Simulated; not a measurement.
Results at the PBE0-D4/def2-TZVP geometry: HOMO–LUMO gap (B3LYP/def2-TZVPP) 5.50 eV; LUMO energy (ωB97M-V/def2-TZVPP) 1.45 eV; HOMO–LUMO gap (PBE0/def2-TZVPP) 5.93 eV.

Which molecule gave them?
A. `Cl[SiH]1[SiH2][SiH2]1`
B. `C1=CS[SiH2]1`
C. `C#C[SiH2]S`
D. `S[SiH]1C=C1`

B. The others give `C#C[SiH2]S`: 6.50, 1.34, 6.96; `Cl[SiH]1[SiH2][SiH2]1`: 4.99, 0.22, 5.27; `S[SiH]1C=C1`: 6.17, 1.73, 6.60.

B3LYP here is the variant with VWN-RPA as its local correlation; programs differ in this.

Wall-clock times of runs on species here: PBE0-D4/def2-TZVP vibrational analysis (4 runs), 98 s to 2.7 min each. They ran on 2 threads of Arm Neoverse V1 or Arm Neoverse V2. Shared hosts; development build.
